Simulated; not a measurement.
Values are calculated unless marked as measured or tabulated.
The seaborgium ion Sg3+, configuration [Rn] 5f14 6d3 (the NIST ground configuration).

Level of theory: Dirac Kohn-Sham, AM05, spin-unpolarised, spherical densities, finite nucleus; open shells are shared between the two j in proportion to 2j + 1; Fermi nuclear charge, rms radius 5.97 fm (estimated from 0.836 A^(1/3) + 0.57 fm) (a radial shooting solver on a logarithmic mesh with Libxc functionals).

Energy parts (eV):
| part | energy |
|---|---|
| total | -1108193.25 |
| kinetic | 1494155.68 |
| electron-nucleus | -2985771.96 |
| Hartree | 400009.33 |
| exchange-correlation | -16586.30 |

Orbitals (lengths in bohr, moments of r in powers of bohr; <r^-3> diverges for s and p1/2):
orbital,occ.,eigenvalue (eV),<r^-3>,small-component weight
1s1/2,2,-165035.1,-,1.79e-01
2s1/2,2,-32679.89,-,4.35e-02
2p1/2,2,-31754.37,-,4.40e-02
2p3/2,4,-23793.11,59860,3.45e-02
3s1/2,2,-8630.794,-,1.52e-02
3p1/2,2,-8187.212,-,1.53e-02
3p3/2,4,-6286.925,15830,1.24e-02
3d3/2,4,-5589.563,2858,1.24e-02
3d5/2,6,-5242.828,1995,1.17e-02
4s1/2,2,-2399.229,-,5.83e-03
4p1/2,2,-2187.004,-,5.74e-03
4p3/2,4,-1657.647,4510,4.66e-03
4d3/2,4,-1324.597,788.3,4.44e-03
4d5/2,6,-1234.330,531.6,4.20e-03
4f5/2,6,-795.4495,141.7,3.85e-03
4f7/2,8,-769.5387,129.7,3.76e-03
5s1/2,2,-602.7329,-,2.13e-03
5p1/2,2,-511.1547,-,2.02e-03
5p3/2,4,-366.1651,1226,1.59e-03
5d3/2,4,-232.4270,188.5,1.35e-03
5d5/2,6,-211.3660,124.1,1.26e-03
5f5/2,6,-59.1845,21.24,8.03e-04
5f7/2,8,-55.4668,18.92,7.66e-04
6s1/2,2,-117.8326,-,5.56e-04
6p1/2,2,-88.0553,-,4.67e-04
6p3/2,4,-62.5617,200.6,3.18e-04
6d3/2,1.2,-30.2530,17.69,1.68e-04
6d5/2,1.8,-28.3357,11.15,1.50e-04
7s1/2,0,-29.7028,-,1.04e-04
7p1/2,0,-22.8713,-,7.91e-05
7p3/2,0,-19.0551,32.43,6.10e-05

The highest occupied level is 6d5/2 at -28.336 eV. The configuration is held as typed, so some empty levels lie below it. The density falls to 0.001 e/bohr^3 at r = 3.64 bohr. For comparison, the ionisation energy in NIST's Atomic Spectra Database is 35.5 eV (semi-empirical). In exact Kohn-Sham theory the highest level is minus the ionisation energy, but local and semilocal functionals leave it too shallow, through self-interaction and a potential that decays too fast; potentials with the right tail come closer.

Run on one thread of a shared host, so times are rough (Arm Neoverse N1): 0.31 s of CPU time, 0.31 s wall, 15 iterations on 2297 mesh points.

Beside tabulated values, note that spin-unpolarised runs miss the spin-polarisation part of the exchange energy of open shells.
